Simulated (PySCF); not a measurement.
# A survey of 77Se NMR shifts

PySCF 2.14 calculation with PBE0-D3(BJ)/def2-SVP structure and shieldings: GIAO PBE0/pcSseg-1; non-relativistic Hamiltonian, isolated molecule, fast rotation and ring inversion assumed for equivalent nuclei, a single conformation.

Shieldings were converted by a linear fit to measured shifts: 77Se (scatter 51.4 ppm rms vs Me2Se, solution or neat liquid). Occasional misses reach two or three times the rms, and more in compound classes unlike the fitted ones.

(1) Give the 77Se shifts of `C1CC[Se]CC1`, `C=CC[C@@H](C)[SeH]`, `C=CC[Se]CC`, `C[Se][C@@H]1C[C@@H]1C`.

(2) Order these by 77Se shift, lowest first.
A. C=C[Se]CCC
B. C[Se]CC1CC1
C. CCCC(C)=[Se]
D. CCC(=[Se])CC

Results:

(1) 
```tsv
compound	environment	δ (ppm)
C1CC[Se]CC1	selenium bonded to 2 C, in a 6-membered ring	155
C=CC[C@@H](C)[SeH]	selenium bonded to C, H	76
C=CC[Se]CC	selenium bonded to 2 C	282
C[Se][C@@H]1C[C@@H]1C	selenium bonded to 2 C	99
```

(2) B (130 ppm, selenium bonded to 2 C), A (293 ppm, selenium bonded to 2 C), D (2002 ppm, selenium bonded to C), C (2134 ppm, selenium bonded to C).

Relativistic effects, spin–orbit coupling among them, are left out; they matter for the fourth-row atoms present and their neighbours.

Cost: 8 timed runs behind this (PBE0/pcSseg-1 NMR shielding; inputs of 16 atoms) needed 18 to 37 s of wall time each (median 23 s), on one thread of Arm Neoverse V1 (where recorded). Some hosts were shared with other jobs.
